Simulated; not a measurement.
Species: K+. Configuration: [Ne] 3s2 3p5 4s1 (not the ground configuration).

Calculated with a radial shooting solver on a logarithmic mesh with Libxc functionals: non-relativistic Kohn-Sham, BLYP, spin-polarised, spherical densities, point nucleus; open shells are filled with parallel spins first.

Energy parts (hartree):
total: -599.03514
kinetic: 598.45839
electron-nucleus: -1412.67768
Hartree: 248.16577
exchange-correlation: -32.98162

Orbitals (lengths in bohr, moments of r in powers of bohr):
| orbital | occ. | eigenvalue (hartree) | <r^4> |
|---|---|---|---|
| 1s up | 1 | -129.4463 | 0.0002048 |
| 1s down | 1 | -129.4355 | 0.0002048 |
| 2s up | 1 | -13.43595 | 0.05795 |
| 2s down | 1 | -13.42663 | 0.05781 |
| 2p up | 3 | -10.85490 | 0.04901 |
| 2p down | 3 | -10.84192 | 0.04888 |
| 3s up | 1 | -1.77962 | 5.138 |
| 3s down | 1 | -1.72955 | 5.242 |
| 3p up | 3 | -1.16713 | 8.449 |
| 3p down | 2 | -1.12013 | 8.728 |
| 3d up | 0 | -0.31531 | 72.95 |
| 3d down | 0 | -0.27863 | 80.15 |
| 4s up | 1 | -0.32612 | 363.9 |
| 4p up | 0 | -0.21925 | 791.6 |

The highest occupied level is 4s up at -8.874 eV. Summed over all electrons, <r^2> = 31.37 bohr^2, which gives a Langevin (diamagnetic) susceptibility term of -24.8 x 10^-6 cm^3/mol. Spin moment in Bohr magnetons: 2. The spin density at the nucleus is 2.446 e/bohr^3 (1s -0.158, 2s 0.081, 3s 0.116, 4s 2.406), a Fermi contact field of 128 T. The density falls to 0.001 e/bohr^3 at r = 4.37 bohr. Virial ratio -V/T = 2.00096.

Timing: the calculation behind this needed 0.13 s of wall time on one thread (processor not recorded).
